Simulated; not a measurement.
Method: PBE-D3(BJ)/def2-SVP. Gas-phase values, no solvent. One relaxed conformer stands for a flexible species; it need not be the lowest.

Reference species: cubic cage (HSiO1.5)7(methylSiO1.5) (neutral, multiplicity 1).

The LUMO comes out as -0.26 eV and the HOMO is -7.09 eV.

Changed species: cubic cage (HSiO1.5)7(cyclopentylSiO1.5) (Y = cyclopentyl; the reference has Y = methyl).

Task: What does the change do to the LUMO and HOMO?

Result: the LUMO decreases by 0.02 eV, to -0.28 eV; the HOMO is nearly the same.
